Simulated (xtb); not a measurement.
xtb input:

```bash
xtb mol.xyz --gfn 2 --sp --chrg 0 --uhf 0
```
mol.xyz:
```
3

Ga    -0.00000000    -0.00000000    -1.81337577
O      0.00000000     0.00000000     0.00000000
Ga     0.00000000     0.00000000     1.81337577
```

Problem. Predict the final energy.

Solution. -6.59203 Eh (GFN2-xTB).
